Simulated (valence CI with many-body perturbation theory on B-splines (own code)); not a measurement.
# Pa¹⁹⁺: magnetic and hyperfine properties of the levels

Method: relativistic CI+MBPT: four valence electrons over a frozen Dirac-Fock core [Xe] 4f14, radial functions for each j: 7 s, 7 p, 8 d, 6 f, 4 g, 1 h, with the one-electron correlation potential Σ1 (screened to all orders), the two-electron term Σ2, the three-electron term Σ3, Breit, model QED; selected single and double excitations, second order for the rest, scaled by the run's own slope (own B-spline code, finite nucleus).

No measured spectrum was set against this ion. As an estimate, terms of the open shell hold to 2 to 4 % of their energy, and close levels can change places. Excitations out of the core, of the other parity, are not computed and may begin above about 74 eV (a cautious bound); beyond it only levels of the ground parity were kept, without lifetimes.

A/g_I is the dipole constant over the nuclear g factor μ/I (μ in nuclear magnetons, uniformly magnetised nucleus), B/Q the quadrupole constant per barn. Both hold the static response of the core; the bare values leave it out. Large factors of s and p1/2 electrons are usually good to 5 to 10 %; those of open d and f shells near neutrality can be off by tens of per cent, and small factors of p3/2, d and f electrons come from cancelling terms and can be off by a factor of two or in sign, in half-filled shells by more. B is blank for J = 1/2, where it vanishes, and for nearly pure S terms. Energies count from the lowest level. Levels with J = 0 are left out.

Levels are named by their leading jj configuration (3d3/2^4 stands for four electrons in 3d with j = 3/2), which in mixed levels can hold well under half, so a name can repeat and another be missing. Letters in brackets count levels of one name in rising energy.

| Level | E (cm⁻¹) | g | A/g_I (MHz) | A/g_I bare | B/Q (MHz/b) | B/Q bare |
| --- | --- | --- | --- | --- | --- | --- |
| (5d3/2^3 5d5/2) J=1 | 59150 | 1.499 | -2900 | -877 | 2250 | 1980 |
| (5d3/2^3 5d5/2) J=2 | 81274 | 1.268 | 2440 | 3770 | 5870 | 5260 |
| (5d3/2^3 5d5/2) J=4 | 81350 | 1.086 | 5750 | 6360 | -340 | -610 |
| (5d3/2^3 5d5/2) J=3 | 87835 | 1.169 | 4500 | 5500 | 4250 | 3700 |
| (5d3/2^2 5d5/2^2) J=2 [a] | 137720 | 1.202 | 1520 | 2190 | 4790 | 4380 |
| (5d3/2^2 5d5/2^2) J=4 [a] | 139970 | 1.159 | 4200 | 5050 | -3390 | -3240 |
| (5d3/2^2 5d5/2^2) J=3 [a] | 142070 | 1.147 | 3630 | 4300 | 1070 | 956 |
| (5d3/2^2 5d5/2^2) J=5 | 150760 | 1.085 | 5290 | 5810 | 5900 | 5220 |
| (5d3/2^2 5d5/2^2) J=1 | 155580 | 1.127 | 5690 | 6590 | 700 | 570 |
| (5d3/2^2 5d5/2^2) J=6 | 157090 | 1.082 | 5620 | 6170 | 7220 | 6370 |
| (5d3/2^2 5d5/2^2) J=3 [b] | 163400 | 1.097 | 5830 | 6540 | 1880 | 1680 |
| (5d3/2^2 5d5/2^2) J=4 [b] | 164290 | 1.034 | 6340 | 6670 | -1960 | -1680 |
| (5d3/2^2 5d5/2^2) J=2 [b] | 165720 | 1.094 | 5330 | 5920 | 2700 | 2410 |
| (5d3/2^2 5d5/2^2) J=2 [c] | 186610 | 0.998 | 7750 | 8100 | -1130 | -1090 |
| (5d3/2^2 5d5/2^2) J=4 [c] | 192470 | 1.214 | 3270 | 4360 | 11400 | 10300 |
| (5d3/2^2 5d5/2^2) J=2 [d] | 211360 | 1.175 | 4500 | 5520 | -2970 | -2580 |
| (5d3/2 5d5/2^3) J=4 [a] | 218200 | 1.138 | 3710 | 4310 | -5890 | -5390 |
| (5d3/2 5d5/2^3) J=3 [a] | 218620 | 1.175 | 2630 | 3310 | 1190 | 1210 |
| (5d3/2 5d5/2^3) J=1 [a] | 226780 | 0.936 | 6460 | 6070 | 2560 | 2210 |
| (5d3/2 5d5/2^3) J=5 | 228880 | 1.145 | 4250 | 5000 | -4420 | -4030 |
| (5d3/2 5d5/2^3) J=6 | 231390 | 1.082 | 5270 | 5740 | 9100 | 8330 |
| (5d3/2 5d5/2^3) J=2 [a] | 241800 | 1.057 | 6080 | 6530 | 5460 | 4760 |
| (5d3/2 5d5/2^3) J=3 [b] | 245380 | 1.092 | 5140 | 5680 | 2540 | 2490 |
| (5d3/2 5d5/2^3) J=1 [b] | 267380 | 1.433 | -983 | 946 | -4300 | -3790 |
| (5d3/2 5d5/2^3) J=3 [c] | 267790 | 1.063 | 5820 | 6260 | 9050 | 8030 |
| (5d3/2 5d5/2^3) J=4 [b] | 271280 | 1.047 | 6000 | 6360 | 8900 | 8140 |
| (5d3/2 5d5/2^3) J=2 [b] | 276130 | 1.122 | 4890 | 5590 | -10800 | -9700 |
| (5d5/2^4) J=4 | 308700 | 1.162 | 3420 | 4150 | -7850 | -6960 |
| (5d5/2^4) J=2 | 326210 | 1.072 | 4270 | 4490 | 4290 | 3780 |
| (5d3/2^3 6s) J=1 | 876440 | 0.305 | -74300 | -70100 | -3760 | -3440 |
| (5d3/2^3 6s) J=2 | 882340 | 1.063 | 94800 | 89000 | -7810 | -7140 |
| (5d3/2^2 5d5/2 6s) J=3 [a] | 939640 | 1.231 | 56200 | 53300 | -3570 | -3360 |
| (5d3/2^2 5d5/2 6s) J=2 [a] | 942270 | 1.083 | -16800 | -14800 | -196 | -271 |
| (5d3/2^2 5d5/2 6s) J=1 [a] | 951780 | 1.643 | 9660 | 11000 | 1760 | 1530 |
| (5d3/2^2 5d5/2 6s) J=2 [b] | 953810 | 1.215 | 58700 | 55800 | -5330 | -4820 |

(1) Take the isotope of mass number 231, with I = 3/2, μ = 1.99 μN and Q = -1.72 b. What is the hyperfine structure of (5d3/2^2 5d5/2^2) J=5?

Answers

(1) From the table A = 7020 MHz, B = -10100 MHz. Shifts from the centre of gravity in MHz: F = 7/2: -67600, F = 9/2: -29400, F = 11/2: 11100, F = 13/2: 50100.

Timing: the calculation behind this took 4.5 min (wall time) on one thread of Intel Xeon at 2.3 GHz. The host was shared, so the time is rough.
